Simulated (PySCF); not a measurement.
## Finite-field polarisability of Ag- (silver, charge -1)

[Kr] 4d10 5s2, closed-shell 1S. Computed with PySCF 2.14 in def2-TZVPPD with the def2 core potential (28 electrons) (6s4p3d2f1g, 56 functions), with a scalar-relativistic core potential. Frozen: 4s2 4p6. Energy changes in a uniform field (μhartree):

```
axis  F (au)        HF       MP2      CCSD   CCSD(T)
   x  0.0011  -101.996   -59.881   -72.701   -68.765
   x  0.0022  -407.724  -239.624  -290.719  -275.007
```

**Question.** Derive α along x at CCSD(T) from the two fields.

**Answer.** With ΔE = −αF²/2 − γF⁴/24, α = −(16 ΔE(F) − ΔE(2F))/(6F²) = 113.7 bohr³.

**Question.** And the mean polarisability at each level?

**Answer.** HF 168.6, MP2 98.96, CCSD 120.2, CCSD(T) 113.7 bohr³.

The polarisability of an anion needs two sets of diffuse s and p functions; this basis lacks them, so these values show the method and not the converged property.
